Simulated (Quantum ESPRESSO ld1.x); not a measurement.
All-electron atom: Pa61+ in [Ar] 3d10 4s2. Method: Dirac Kohn-Sham, LDA (Slater exchange, Hedin-Lundqvist correlation), spin-unpolarised, spherical densities, point nucleus; computed with ld1.x of Quantum ESPRESSO 7.5.

Normalised radial functions P(r) = r R(r) (large component), r in bohr:

r           3d3/2   3d5/2
0.0007011  0.0001  0.0000
0.0008842  0.0002  0.0000
0.001124   0.0004  0.0001
0.001429   0.0006  0.0002
0.001802   0.0010  0.0003
0.002291   0.0017  0.0006
0.002912   0.0030  0.0012
0.003673   0.0050  0.0024
0.004669   0.0088  0.0047
0.005935   0.0156  0.0091
0.007485   0.0270  0.0171
0.009515   0.0477  0.0325
0.012      0.0822  0.0595
0.01525    0.1431  0.1094
0.01939    0.2448  0.1961
0.02446    0.4021  0.3349
0.03109    0.6504  0.5611
0.03952    1.0076  0.8961
0.04984    1.4586  1.3320
0.06336    1.9946  1.8676
0.08055    2.4950  2.3915
0.1016     2.7874  2.7312
0.1291     2.7295  2.7361
0.1642     2.2522  2.3119
0.207      1.5264  1.6058
0.2632     0.7832  0.8474
0.3346     0.2856  0.3190
0.422      0.0712  0.0825
0.5364     0.0098  0.0119
0.6819     0.0007  0.0009
0.86       0.0000  0.0000

3d3/2: eigenvalue -7077.8 eV, 0 radial nodes, <r> = 0.133 bohr, 90 % of the charge inside 0.205 bohr. 3d5/2: eigenvalue -6895.6 eV, 0 radial nodes, <r> = 0.138 bohr, 90 % of the charge inside 0.211 bohr.

Time and hardware: the calculation behind this took 0.68 s on one thread (processor not recorded).
